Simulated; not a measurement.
Question: Excited configurations of No III: one electron is placed in a higher orbital outside [Rn] 5f13. The ground configuration is [Rn] 5f14. Calculated with a radial shooting solver on a logarithmic mesh with Libxc functionals: Dirac Kohn-Sham, PBE, spin-unpolarised, spherical densities, finite nucleus; open shells fill j = l - 1/2 first; Fermi nuclear charge, rms radius 5.9 fm (estimated from 0.836 A^(1/3) + 0.57 fm). Excitation = E - E(ground); binding = E(ion) - E, where the ion is the core of charge +3; n* = 3/sqrt(2 binding) in atomic units, and the quantum defect is n - n*.

| outer orbital | excitation (eV) | binding (eV) | n* | quantum defect | eigenvalue (eV) | <r> (bohr) |
|---|---|---|---|---|---|---|
| 6d3/2 | 7.722 | 19.570 | 2.501 | 3.499 | -15.000 | 2.424 |
| 6f5/2 | 19.420 | 7.872 | 3.944 | 2.056 | -6.241 | 5.780 |
| 7p1/2 | 10.631 | 16.660 | 2.711 | 4.289 | -13.709 | 3.576 |
| 7d3/2 | 17.836 | 9.456 | 3.599 | 3.401 | -7.872 | 5.751 |

Estimate the row for 7f5/2.

Answer: excitation (eV) 22.036; binding (eV) 5.256; n* 4.827; quantum defect 2.173; eigenvalue (eV) -4.352; <r> (bohr) 9.920. The Delta-SCF ionisation energy is 27.292 eV (NIST Atomic Spectra Database: 25.8 eV, semi-empirical). Self-interaction in the functional shifts the binding energies and quantum defects, so they are the method's values and not measured ones. Spin polarisation and multiplet splitting are left out, so open shells lie too high by an amount that depends on their filling.

Beside tabulated values, note that spin-unpolarised runs miss the spin-polarisation part of the exchange energy of open shells.

Cost: 7 timed runs behind this took 0.26 to 0.31 s of wall time each (median 0.28 s), on one thread (processor not recorded).
